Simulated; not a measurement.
The numbers below are computed, except where a source is named.
Species: Ni2+. Configuration: [Ar] 3d8.

Code: a radial shooting solver on a logarithmic mesh with Libxc functionals. Model: Dirac Kohn-Sham, HCTH/407, spin-unpolarised, spherical densities, point nucleus; open shells are shared between the two j in proportion to 2j + 1.

Energy parts (Ry):
| part | energy |
|---|---|
| total | -3041.09330 |
| kinetic | 3089.72401 |
| electron-nucleus | -7269.73576 |
| Hartree | 1266.78988 |
| exchange-correlation | -127.87143 |

Orbitals (lengths in bohr, moments of r in powers of bohr):
orbital  occ.  eigenvalue (Ry)       <r^4>   <1/r>  small-component weight
1s1/2       2        -604.5863  0.00003993   28.07                1.02e-02
2s1/2       2        -73.68291    0.008708   6.100                1.91e-03
2p1/2       2        -64.53835    0.006314   6.054                1.89e-03
2p3/2       4        -63.25179    0.006639   5.928                1.87e-03
3s1/2       2         -9.65715      0.6498   1.922                4.20e-04
3p1/2       2         -6.85623      0.8621   1.793                3.76e-04
3p3/2       4         -6.69419      0.9076   1.763                3.68e-04
3d3/2     3.2         -2.13174       3.663   1.401                2.49e-04
3d5/2     4.8         -2.11337       3.755   1.393                2.47e-04
4s1/2       0         -1.58972       61.84  0.5482                5.09e-05
4p1/2       0         -1.11757       123.7  0.4547                3.66e-05
4p3/2       0         -1.10676       127.5  0.4505                3.61e-05

The highest occupied level is 3d5/2 at -28.754 eV. The density falls to 0.001 e/bohr^3 at r = 2.96 bohr.

Time and hardware: the run behind this needed 0.16 s of wall time on one thread (processor not recorded).
